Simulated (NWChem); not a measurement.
|  | SMILES | formula | geometry optimised at |
|---|---|---|---|
| A | CS[Te]C | C2H6STe | PBE-D3(BJ)/def2-SVP |
| B | C=[CH][SnH2][Cl] | C2H5ClSn | PBE-D3(BJ)/def2-SVP |
| C | [OH][Ge]([F])([F])[Cl] | GeHOClF2 | PBE0/def2-SVP |
| D | [SeH][Mg][F] | MgHSeF | PBE0/def2-SVP |

Task: Rank by dipole moment, lowest first, as NWChem gives it at B3LYP/def2-SVP; def2 core potentials past Kr. Flexible species stand in one conformer each, which need not be the lowest.

Result: D (1.08 D), C (1.46 D), A (1.74 D), B (2.66 D)
